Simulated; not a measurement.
The numbers below are computed, except where a source is named.
Species: Fm. Configuration: [Xe] 4f14 5d10 5f12 6s1 6p6 7s2 7p1 (not the ground configuration). Level of theory: Dirac Kohn-Sham, PBE, spin-unpolarised, spherical densities, point nucleus; open shells are shared between the two j in proportion to 2j + 1 (a radial shooting solver on a logarithmic mesh with Libxc functionals).

Radial electron density D(r) = 4 pi r^2 rho(r):

r (bohr)   D(r) (e/bohr)
0.0007001          24.55
0.0009719          36.36
0.00136            53.17
0.001903           75.36
0.002663           102.3
0.003697           130.0
0.005173           153.6
0.007239           163.8
0.01013            156.6
0.01406            143.1
0.01968            147.4
0.02754            178.9
0.03853            197.2
0.05349            171.9
0.07485            166.9
0.1047             195.7
0.1466             151.2
0.2035             131.5
0.2847             139.7
0.3984             71.95
0.5575             51.81
0.774              41.26
1.083              21.98
1.516              10.60
2.121              3.639
2.944              1.389
4.12              0.7337
5.765             0.2727
8.067            0.06341
11.2            0.008761
15.67          0.0004270

D(r) has 4 maxima, at r = 0.00742, 0.0370, 0.105, 0.255 bohr, and minima at 0.0160, 0.0653, 0.183 bohr, inside which lie 2.13, 10.78, 30.26 electrons.

Run time: the run behind this took 0.25 s on one thread (processor not recorded).
